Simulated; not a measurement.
The gradient vanishes at this geometry of CH4Cl2Si.

```xyz
8

Cl     1.6660    -1.2635     0.8337
Si    -0.9809    -0.0973    -0.0504
Cl     1.3880     1.6844     0.5505
C      0.9194     0.0771    -0.0999
H     -1.3481    -1.4229    -0.6320
H     -1.4110    -0.0012     1.3720
H     -1.5768     1.0033    -0.8651
H      1.3433     0.0201    -1.1088
```
Charge 0, spin multiplicity 1.

Q: A frequency calculation with PBE/def2-TZVP, restricted follows. What does it show?

A: Minimum. Modes (cm⁻¹): 141, 172, 209, 282, 494, 578, 688, 695, 779, 879, 903, 909 (the lowest ones). Another start of this set ends 340.8 kJ/mol lower at this level (C[SiH](Cl)Cl; Cs).
